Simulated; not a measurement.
Consider the ligand exchange at a Ge–S bond: `[CH3][GeH]([SH])[Cl]` + CH₃SH → `C[S][GeH]([CH3])[Cl]` + H₂S.

Program: an electronic-structure code. Geometries: PBE0-D4/def2-TZVP. ΔE: electronic, gas phase. CCSD(T)/CBS is the MP2 limit (def2-TZVPP, def2-QZVPP) plus CCSD(T) − MP2 in def2-TZVPP, frozen cores. This one scheme is used for every species. For Ge outer-core shells are correlated without core-valence functions, which leaves a few kJ/mol of doubt a bond. Scalar relativity is left out up to krypton. One conformer a species, not always the lowest.

| species | CCSD(T)/CBS(def2) energy (Eh) |
| --- | --- |
| `[CH3][GeH]([SH])[Cl]` | -2974.80654 |
| CH₃SH | -438.22835 |
| `C[S][GeH]([CH3])[Cl]` | -3014.06069 |
| H₂S | -398.97279 |

(1) Work out ΔE.

(2) What do rigid-rotor, harmonic-oscillator terms from PBE0-D4/def2-TZVP frequencies (298.15 K, 1 bar) make of the CCSD(T)/CBS value? (An estimate is asked.)

Largest T1 diagnostic among the species: 0.010.

## Answers

(1) ΔE = (-3014.06069) + (-398.97279) − (-2974.80654) − (-438.22835) = 0.00141 Eh = +0.04 eV.

(2) Computed: ΔZPE = -0.04 eV, ΔH = +0.03 eV, ΔS = -4 J/(mol·K), ΔG = +0.04 eV. Modes under 50 cm⁻¹ make the entropy rough.

In def2-TZVPP, CCSD(T) changes the Hartree–Fock value by −0.07 eV (the triples alone add −0.01 eV) and MP2 changes it by −0.08 eV. Leaving LDA and LC-ωPBE aside and taking each functional with its dispersion term where it has one, the values, not all of them listed here, spread over 0.04 eV, from revPBE-D4 to B2PLYP.

Wall times of runs on species here (3 to 12 atoms): revPBE-D4/def2-TZVPP single point (4 runs), 0.15 to 4.8 s each on 2 to 4 threads, plus one NVIDIA H100 GPU for one of the runs; PBE0-D4/def2-TZVP vibrational analysis (4 runs), 2.9 s to 3.1 min each on 2 to 4 threads, plus one NVIDIA H100 GPU for 2 of the runs. They ran on AMD EPYC 7R13 or Intel Xeon 6975P-C (where recorded). Some hosts and some GPUs were shared, and the program was a development build.
